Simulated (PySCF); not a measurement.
**Electron correlation in Mn (manganese, neutral)**

[Ar] 3d5 4s1 5s1, high-spin 8S determinant (an excited configuration). Calculation: PySCF 2.14, in aug-cc-pVDZ; no relativity, point nucleus. Frozen: [Ar]; 7 electrons correlated.

```tsv
level	correlation energy (mhartree)
CCSD	-79.82
(T)	-1.05
CCSD(T)	-80.87
```

Diagnostics: T1 = 0.014, D1 = 0.0443, largest double amplitude 0.052.

Q: Is a single reference adequate?

A: Yes: T1 lies below 0.03 and no double amplitude reaches 0.07.
